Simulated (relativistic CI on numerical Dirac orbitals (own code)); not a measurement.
## Level scheme of Sg3+

Method of calculation: Dirac-Coulomb-Breit CI, KLI orbitals optimised for each configuration, QED by a radiative potential, valence Slater integrals scaled by 0.85, P86 correlation energy added to each configuration (own radial code, finite nucleus).

CI space (outside the closed core [Xe] 4f14 5d10 5f14 6s2): 6p⁶6d³, 6p⁶6d²7s, 6p⁶6d²7p, 6p⁶6d7s7p, 6p⁶6d²6f, 6p⁶6d²8s, 6p⁶6d²7d, 6p⁶6d²8p, 6p⁶6d6f7s, 6p⁶6d²9s, 6p⁶6d²8d, 6p⁶6d²7f, 6p⁶6d²9p, 6p⁶6d²5g, 6p⁵6d⁴, 6p⁶6d²9d, 6p⁶6d7p8s, 6p⁵6d³6f, 6p⁶6d5g6f, 6p⁶6d5g7p, 6p⁶6d7s², 6p⁶7s²7p, 6p⁶6f7s², 6p⁶7s²8s, 6p⁶7s²7d, 6p⁶7s²8p, 6p⁶6d7s8s, 6p⁶7s7p8s, 6p⁶6f7s8s, 6p⁶7s8s², 6p⁶7s7d8s, 6p⁶7s8s8p, 6p⁶6d6f², 6p⁶6f²7s, 6p⁶6f²7p, 6p⁶6f³, 6p⁶6f²8s, 6p⁶6f²7d, 6p⁶6f²8p, 6p⁶6d7p², 6p⁶7s7p², 6p⁶7p³, 6p⁶6f7p², 6p⁶7p²8s, 6p⁶7p²7d, 6p⁶7p²8p, 6p⁶6d5g², 6p⁶5g²7s, 6p⁶5g²7p, 6p⁶5g²6f, 6p⁶5g²8s, 6p⁶5g²7d, 6p⁶5g²8p, 6p⁶6d5g7s, 6p⁶5g7s², 6p⁶5g7s7p, 6p⁶5g6f7s, 6p⁶5g7s8s, 6p⁶5g7s7d, 6p⁶5g7s8p, 6p⁶6d6f7p, 6p⁶6f7s7p, 6p⁶6f7p8s, 6p⁶6f7p7d, 6p⁶6f7p8p. Double excitations out of closed p, d and f shells are left out; levels of such configurations are missing from the list, as are those of other unlisted configurations, and high levels can miss mixing partners. These lack a partner that the ground configuration has and come out too high: 6p⁶6d²9s, 6p⁶6d²8d, 6p⁶6d²7f, 6p⁶6d²9p, 6p⁶6d²5g.

The lowest level is 6p⁶6d³ ⁴F3/2, with 56 % of that term; Hund's rules for 6p⁶6d³ give ⁴F with J = 3/2, in agreement.

```
No.  Configuration  Term     J  E (eV)   %  Landé g  jj configuration (%)
  1         6p⁶6d³    ⁴F   3/2  0.0000  56    0.624          6d3/2^3 (81)
  2      6d²(3F)7s    ⁴F   3/2  0.8116  74    0.463       6d3/2^2 7s (81)
  3         6p⁶6d³    ⁴F   5/2  0.9384  69    1.063    6d3/2^2 6d5/2 (77)
  4      6d²(3F)7s    ⁴F   5/2  1.1568  54    1.031       6d3/2^2 7s (63)
  5         6p⁶6d³    ²P   3/2  1.3700  33    1.092    6d3/2^2 6d5/2 (72)
  6         6p⁶6d³    ²P   1/2  1.4658  54    1.193    6d3/2^2 6d5/2 (72)
  7         6p⁶6d³    ⁴F   7/2  1.5177  65    1.133    6d3/2^2 6d5/2 (72)
  8         6p⁶6d³    ²G   9/2  1.7498  42    1.145    6d3/2^2 6d5/2 (80)
  9      6d²(3F)7s    ⁴F   7/2  2.1488  90    1.229   6d3/2 6d5/2 7s (91)
 10      6d²(3F)7s    ⁴F   5/2  2.3462  31    1.151   6d3/2 6d5/2 7s (62)
 11       6p⁶6d7s²    ²D   3/2  2.4232  31    1.005    6d3/2 6d5/2^2 (32)
 12      6d²(3P)7s    ⁴P   1/2  2.5131  74    2.574       6d3/2^2 7s (61)
 13         6p⁶6d³    ²G   7/2  2.5582  58    1.001    6d3/2 6d5/2^2 (75)
 14         6p⁶6d³    ⁴P   1/2  2.8121  60    2.141    6d3/2 6d5/2^2 (66)
 15         6p⁶6d³    ⁴F   9/2  2.8669  44    1.199    6d3/2 6d5/2^2 (53)
 16      6d²(3F)7s    ⁴F   9/2  2.9325  59    1.205   6d3/2 6d5/2 7s (40)
 17      6d²(3F)7s    ²F   5/2  3.0016  30    1.169   6d3/2 6d5/2 7s (61)
 18         6p⁶6d³    ⁴P   5/2  3.0190  65    1.375    6d3/2 6d5/2^2 (56)
 19      6d²(3P)7s    ⁴P   3/2  3.1289  84    1.703   6d3/2 6d5/2 7s (85)
 20         6p⁶6d³    ⁴P   3/2  3.3319  38    1.356    6d3/2 6d5/2^2 (40)
 21         6p⁶6d³    ²F   7/2  3.4518  41    1.106   6d3/2 6d5/2 7s (42)
 22         6p⁶6d³    ²H  11/2  3.6634  99    1.091    6d3/2 6d5/2^2 (99)
 23      6d²(3P)7s    ⁴P   5/2  3.7771  56    1.433       6d5/2^2 7s (35)
 24      6d²(1G)7s    ²G   9/2  4.0117  29    1.130          6d5/2^3 (49)
 25         6p⁶6d³    ²D   3/2  4.2047  53    0.896          6d5/2^3 (31)
 26         6p⁶6d³    ²D   5/2  4.4037  43    1.164            6d5/2 (31)
 27      6d²(1D)7s    ²D   3/2  4.5914  56    0.916       6d5/2^2 7s (33)
 28      6d²(1G)7s    ²G   7/2  4.7912  61    0.949   6d3/2 6d5/2 7s (46)
 29         6p⁶6d³    ²F   5/2  4.8095  41    1.069    6d3/2 6d5/2^2 (57)
 30      6d²(1G)7s    ²G   9/2  5.0703  51    1.119          6d5/2^3 (35)
```

Energies count from the lowest computed level. Percentages are summed over parent terms; the parents shown are those of the largest component, closed shells are left out there. Filled j subshells are mostly left out of the jj labels.

The mean weight of the leading LS term, summed over parents, in these 30 levels is 55 %, and that of the leading jj configuration (from the same eigenvectors) 59 %.

For a near-neutral ion this model can misplace configurations by up to about 10,000 cm⁻¹ (more where the count of f electrons changes) and terms by 10 to 25 % of their spread. Rates follow the energies as ν³ (E1, M1) or ν⁵ (E2), so they and the lifetimes can be off by large factors. The fine structure of a lone outer electron comes out too small, for d and f at times inverted, and misplaced configurations move strength between like terms.

LS names give the leading component of a level, which can be under half, so a name can repeat, a term be missing and a line seem to break the LS rules.

Timing: the run behind this took 16 s on one thread of Intel Xeon Platinum 8375C (Ice Lake). The host was shared with other jobs, which can slow a run.
